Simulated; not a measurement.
Polarisability of the curium ion Cm4+, [Rn] 5f6, at imaginary frequency. All-electron calculation, scalar-relativistic Kohn-Sham, LDA (Slater exchange, Perdew-Wang correlation), spin-polarised, spherical densities, finite nucleus; open shells are filled with parallel spins first (spin-orbit coupling, left out, can overturn this in heavy ions); Fermi nuclear charge, rms radius 5.8153 fm. Program: a radial shooting solver on a logarithmic mesh with Libxc functionals. Response by self-consistent Sternheimer equations with the Hartree and adiabatic LDA kernel, the relativistic mass of each level held fixed and spin-orbit coupling left out.

w (hartree)  alpha1(iw) (bohr^3)
0.00266                    6.444
0.0143                     6.443
0.0360                     6.436
0.0697                     6.415
0.118                      6.363
0.186                      6.253
0.280                      6.044
0.413                      5.690
0.605                      5.138
0.892                      4.339
1.35                       3.301
2.12                       2.164
3.59                       1.164
6.94                      0.4621
17.5                      0.1069

Static values: alpha1 = 6.444 bohr^3 (0.9549 angstrom^3; uncoupled 12.71). C6 = 44.30, triple-dipole C9 = 197.9 atomic units. One-pole (London) frequency 4 C6 / (3 alpha1^2) = 1.423 hartree, against 1.757 for minus the highest occupied eigenvalue.

The run behind this took 1.5 s (wall time) on one thread (processor not recorded).
